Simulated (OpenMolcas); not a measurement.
**Predicting a hybrid from its neighbours: CH2ClNSi**

The species is CH2ClNSi (6 atoms), meant as a singlet with charge 0. As SMILES, `N#C[SiH2]Cl`. Geometry: relaxed at PBE0-D4/def2-TZVP.

The HOMO–LUMO gap y, in eV, basis def2-SVPD; a is the functional's share of exact exchange. Programs: OpenMolcas 26.06.

```
functional     program     a  y (eV)
       PBE  OpenMolcas     0    5.95
      TPSS  OpenMolcas     0    6.33
     B3LYP  OpenMolcas   0.2       ?
      PBE0  OpenMolcas  0.25    8.25
     BHLYP  OpenMolcas   0.5   10.50
```

Fit y = c + s·a to the known rows and predict B3LYP.


1. Means of the 4 rows: a = 0.1875, y = 7.758.
2. Σ(Δa)² = 0.17188, Σ(Δa·Δy) = 1.4944, so the slope is 1.4944/0.17188 = 8.6944.
3. Intercept: 7.758 − (8.6944) × 0.1875 = 6.128. The largest residual of the fit is 0.20.
4. B3LYP: 6.128 + (8.6944) × 0.2 = 7.87 eV.

The run gave 7.80 eV, so the prediction is off by +0.07 eV, within the largest residual. Exact exchange lowers occupied levels and raises empty ones. The rows mix families of semi-local functionals, which the line can't see.

Run times: 5 timed runs behind this (inputs of 6 atoms) needed 50 to 77 s of wall time each (median 57 s), on one thread of Intel Xeon Platinum 8259CL (Skylake/Cascade Lake). Launch command of the longest: `pymolcas calc.input > calc.log`. The hosts were shared with other jobs, which can slow a run.
